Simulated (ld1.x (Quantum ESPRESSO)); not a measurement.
**aluminium (Al): excitation energies, all-electron against TM**

* Element: Al (Z = 13)
* Generator: ld1.x (Quantum ESPRESSO) 7.5
* Type: norm-conserving Troullier–Martins (Kleinman–Bylander form)
* Functional: PBE
* Relativity: non-relativistic
* Frozen core: [He]
* Valence charge: 11
* Reference configuration: 2s2 2p6 3s2 3p1
* Partial waves: 2p (bound): rc 0.90 bohr; 2s (bound): rc 0.65 bohr
* Local potential: the s channel
* Core correction: a·sin(br)/r model core, default radius (core density twice the valence density)

Occupied shells without a wave of their own: 3p, 3s. They enter only through the test configuration that unscreens the potential, and ld1.x also counts them in the model core charge.

Energies are relative to the spin-unpolarised reference configuration 2s2 2p6 3s2 3p1; without spin polarisation the order of configurations can differ from experiment.

ld1.x takes every shell without a wave as core, so the model core holds the 3p, 3s electrons as well and exchange and correlation see them twice. This cancels in the reference configuration, but the file is broken for other ones, and its errors say nothing about a proper core correction.

```json
{"valence configuration": "2s2 2p6 3s2 3p0", "charge": "+1", "ΔE all-electron (eV)": "5.771", "error AE − PS (meV)": "-131"}
{"valence configuration": "2s2 2p6 3s1 3p0", "charge": "+2", "ΔE all-electron (eV)": "24.963", "error AE − PS (meV)": "-721"}
{"valence configuration": "2s2 2p6 3s0 3p0", "charge": "+3", "ΔE all-electron (eV)": "53.354", "error AE − PS (meV)": "-2003"}
{"valence configuration": "2s2 2p5 3s2 3p1", "charge": "+1", "ΔE all-electron (eV)": "82.858", "error AE − PS (meV)": "+15"}
{"valence configuration": "2s2 2p6 3s1 3p2", "charge": "0", "ΔE all-electron (eV)": "5.107", "error AE − PS (meV)": "-93"}
{"valence configuration": "2s2 2p6 3s0 3p3", "charge": "0", "ΔE all-electron (eV)": "10.383", "error AE − PS (meV)": "-229"}
{"valence configuration": "2s2 2p6 3s2 3p0.5", "charge": "+0.5", "ΔE all-electron (eV)": "2.090", "error AE − PS (meV)": "-23"}
```

Cost: the calculation behind this took 0.76 s on one thread (processor not recorded).
